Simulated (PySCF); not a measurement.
C2H8BNSe (SMILES CN(C)B[SeH]), singlet, at a GFN2-xTB geometry; PySCF with CASSCF(10,9)/STO-3G.

A correct input:

Here is a job for PySCF.
```python
from pyscf import gto, scf, mcscf
import numpy

mol = gto.M(
    atom='''
B    -0.39204687   -0.69774388   -0.35434608
H    -1.14134013   -1.37224187   -0.94624842
N     0.68677673   -1.25116262    0.30046514
C     1.67435987   -0.51693395    1.06056362
C     0.96117719   -2.67175478    0.30130200
H     1.68576676   -0.85903753    2.09983235
H     2.67131939   -0.66953114    0.63626388
H     1.45035438    0.54943043    1.04779597
H     1.94402447   -2.86847804   -0.13739508
H     0.95922231   -3.05784012    1.32505892
H     0.20594638   -3.19817857   -0.27542563
Se   -0.72136259    1.22456329   -0.32719906
H    -1.90939077    1.21971533   -1.12783329
''',
    basis='sto-3g',
    verbose=4,
)

mf = scf.RHF(mol)
mf.kernel()
mc = mcscf.CASSCF(mf, 9, 10)
mc.fix_spin_(ss=0.0)
mc.kernel()
occ = numpy.linalg.eigvalsh(mc.fcisolver.make_rdm1(mc.ci, mc.ncas, mc.nelecas))[::-1]
ss = mc.fcisolver.spin_square(mc.ci, mc.ncas, mc.nelecas)[0]
print('natural occupations', occ.round(4), ' <S^2>', round(ss, 4))
```

It converges to -2531.28434 Eh.

Edit:
```diff
 mf.kernel()
-mc = mcscf.CASSCF(mf, 9, 10)
+mc = mcscf.CASSCF(mf, 9, 11)
 mc.fix_spin_(ss=0.0)
```

Q: What does the program do after this edit?

A: The active electrons leave an odd number for the core. The run stops with an error: `AssertionError`.

Edit:
```diff
 mf.kernel()
-mc = mcscf.CASSCF(mf, 9, 10)
+mc = mcscf.CASSCF(mf, 47, 10)
 mc.fix_spin_(ss=0.0)
```

Q: Predict the outcome of the edited job.

A: The active space reaches past the basis. The run stops with an error: `AssertionError`.
